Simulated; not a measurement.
Reactions of `NB(F)[O][GeH3]`.

Gas-phase electronic energies from the program, PBE0-D4/def2-TZVP geometries. CCSD(T)/CBS adds triple-zeta CCSD(T) − MP2 to the extrapolated MP2 energy (def2 sets, frozen cores). Elements past krypton have def2 core potentials. For Ge, Se, Te outer-core shells are correlated without core-valence functions, which leaves a few kJ/mol of doubt a bond. Scalar relativity is left out up to krypton. Each species was taken in one conformer, which may not be the lowest.

Problem. Order these by ΔE at CCSD(T)/CBS, lowest first. (Estimate.)
A. `NB(F)[O][GeH3]` + H₂Se → `NB(F)[SeH]` + `[OH][GeH3]`
B. `NB(F)[O][GeH3]` + `FC(F)(F)[TeH]` → `NB(F)[TeH]` + `FC(F)(F)[O][GeH3]`
C. `NB(F)[O][GeH3]` + `[NH2][ZnH]` → `NB(N)F` + `[ZnH][O][GeH3]`

Solution. C (-4.3 kJ/mol), B (+38.3 kJ/mol), A (+77.9 kJ/mol).

Largest T1 diagnostic: 0.016, for `[NH2][ZnH]`.

Wall times of runs on species here: PBE0-D4/def2-TZVP vibrational analysis (9 runs), 4.5 s to 3.1 min each. They ran on 2 to 4 threads of various AMD EPYC, Arm Neoverse and Intel Xeon processors (where recorded). Some shared hosts; development build.
